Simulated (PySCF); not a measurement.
Isomers of C3H11F2NSi2, mass 155.040 u with the commonest isotopes. Theory: PBE0/pcSseg-1 in PySCF (dipole) on a GFN2-xTB geometry, gas phase. One conformer each, none proved a minimum here; rigid rotors.

**Question.** Order these by rotational constant C, largest first.
A. `[CH3:1][C@H:2]([NH:3][SiH2:4][SiH3:5])[CH:6]([F:7])[F:8]` with C1–C2–N3–Si4 153°, C2–N3–Si4–Si5 -168°, C1–C2–C6–F7 57°
B. `[CH3:1][CH2:2][Si@H:3]([F:4])[NH:5][SiH2:6][CH2:7][F:8]` with C1–C2–Si3–F4 175°, C2–Si3–N5–Si6 117°, Si3–N5–Si6–C7 173°, N5–Si6–C7–F8 44°
C. `[CH3:1][N:2]([CH3:3])[SiH2:4][C:5]([F:6])([F:7])[SiH3:8]` with C1–N2–Si4–C5 161°, N2–Si4–C5–F6 73°
D. `[CH3:1][CH2:2][C:3]([F:4])([F:5])[SiH2:6][SiH2:7][NH2:8]` with C1–C2–C3–F4 -179°, C2–C3–Si6–Si7 -154°, C3–Si6–Si7–N8 -37°, Si6–Si7–N8–H 44° and -175°
E. `[CH3:1][NH:2][CH2:3][C@@H:4]([SiH3:5])[SiH:6]([F:7])[F:8]` with C1–N2–C3–C4 163°, N2–C3–C4–Si5 -156°, C3–C4–Si6–F7 87°

**Answer.** C (805.0 MHz), D (727.3 MHz), E (710.8 MHz), B (563.1 MHz), A (540.5 MHz).

**Question.** Order these by dipole moment, largest first.
A. `[CH3:1][NH:2][CH2:3][C@@H:4]([SiH3:5])[SiH:6]([F:7])[F:8]` with C1–N2–C3–C4 163°, N2–C3–C4–Si5 -156°, C3–C4–Si6–F7 87°
B. `[CH3:1][C@H:2]([NH:3][SiH2:4][SiH3:5])[CH:6]([F:7])[F:8]` with C1–C2–N3–Si4 153°, C2–N3–Si4–Si5 -168°, C1–C2–C6–F7 57°
C. `[CH3:1][CH2:2][Si@H:3]([F:4])[NH:5][SiH2:6][CH2:7][F:8]` with C1–C2–Si3–F4 175°, C2–Si3–N5–Si6 117°, Si3–N5–Si6–C7 173°, N5–Si6–C7–F8 44°
D. `[CH3:1][N:2]([CH3:3])[SiH2:4][C:5]([F:6])([F:7])[SiH3:8]` with C1–N2–Si4–C5 161°, N2–Si4–C5–F6 73°
E. `[CH3:1][N:2]([SiH3:3])[CH2:4][SiH2:5][CH:6]([F:7])[F:8]` with C1–N2–C4–Si5 65°, N2–C4–Si5–C6 173°, C4–Si5–C6–F7 58°

**Answer.** A (4.38 D), D (2.83 D), E (2.08 D), B (1.26 D), C (1.01 D).

**Question.** Order these by radius of gyration √(Σ m r²/M), largest first.
A. `[CH3:1][NH:2][CH2:3][C@@H:4]([SiH3:5])[SiH:6]([F:7])[F:8]` with C1–N2–C3–C4 163°, N2–C3–C4–Si5 -156°, C3–C4–Si6–F7 87°
B. `[CH3:1][CH2:2][Si@H:3]([F:4])[NH:5][SiH2:6][CH2:7][F:8]` with C1–C2–Si3–F4 175°, C2–Si3–N5–Si6 117°, Si3–N5–Si6–C7 173°, N5–Si6–C7–F8 44°
C. `[CH3:1][C@H:2]([NH:3][SiH2:4][SiH3:5])[CH:6]([F:7])[F:8]` with C1–C2–N3–Si4 153°, C2–N3–Si4–Si5 -168°, C1–C2–C6–F7 57°
D. `[CH3:1][N:2]([SiH3:3])[CH2:4][SiH2:5][CH:6]([F:7])[F:8]` with C1–N2–C4–Si5 65°, N2–C4–Si5–C6 173°, C4–Si5–C6–F7 58°
E. `[CH3:1][N:2]([CH3:3])[SiH2:4][C:5]([F:6])([F:7])[SiH3:8]` with C1–N2–Si4–C5 161°, N2–Si4–C5–F6 73°

**Answer.** C (2.550 Å), D (2.473 Å), B (2.443 Å), A (2.193 Å), E (2.165 Å).

| SMILES | point group | Ia (u·Å²) | Ib (u·Å²) | Ic (u·Å²) | κ | μa (D) | μb (D) | μc (D) |
| --- | --- | --- | --- | --- | --- | --- | --- | --- |
| CC[Si@H](F)N[SiH2]CF | C1 | 258.01 | 695.73 | 897.55 | -0.77 | 0.17 | 0.80 | 0.59 |
| CNC[C@@H]([SiH3])[SiH](F)F | C1 | 340.16 | 439.95 | 710.96 | 0.13 | 2.63 | 3.49 | 0.30 |
| CCC(F)(F)[SiH2][SiH2]N | C1 | 205.78 | 614.28 | 694.85 | -0.89 | 0.39 | 0.67 | 0.64 |
| C[C@H](N[SiH2][SiH3])C(F)F | C1 | 171.74 | 909.82 | 934.97 | -0.99 | 1.14 | 0.37 | 0.37 |
| CN([SiH3])C[SiH2]C(F)F | C1 | 194.22 | 810.43 | 891.70 | -0.94 | 0.93 | 1.18 | 1.45 |
| CN(C)[SiH2]C(F)(F)[SiH3] | C1 | 248.95 | 576.75 | 627.82 | -0.88 | 2.29 | 1.48 | 0.77 |

Cost: 6 timed runs behind this (PBE0/pcSseg-1 NMR shielding; inputs of 19 atoms) took 59 to 83 s of wall time each (median 72 s), on one thread of Arm Neoverse N1. The hosts were shared with other jobs.
